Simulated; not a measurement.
O II, configuration [He] 2s2 2p2 3d1 (not the ground configuration).

All-electron calculation, non-relativistic Kohn-Sham, exchange-only r2SCAN, spin-polarised, spherical densities, point nucleus; open shells are filled with parallel spins first; meta-GGA in the generalised Kohn-Sham scheme. Program: a radial shooting solver on a logarithmic mesh with Libxc functionals.

Energy parts (hartree):
total: -73.26875
kinetic: 73.26875
electron-nucleus: -167.47338
Hartree: 28.25000
exchange: -7.31412

Orbitals (lengths in bohr, moments of r in powers of bohr; r(max) is where P^2 peaks):
orbital  occ.  eigenvalue (hartree)  r(max)
1s up       1             -20.46235  0.1294
1s down     1             -20.37182  0.1292
2s up       1              -2.03045  0.8267
2s down     1              -1.76664  0.8478
2p up       2              -1.42812  0.7413
2p down     0              -1.15370  0.7808
3d up       1              -0.14546   4.308

The highest occupied level is 3d up at -3.958 eV. The configuration is held as typed, so some empty levels lie below it. The density falls to 0.001 e/bohr^3 at r = 4.01 bohr. The electron density at the nucleus is 316.1 e/bohr^3. Summed over all electrons, <r^2> = 35.43 bohr^2, which gives a Langevin (diamagnetic) susceptibility term of -28.1 x 10^-6 cm^3/mol.

The run behind this took 0.07 s of wall time on one thread (processor not recorded).
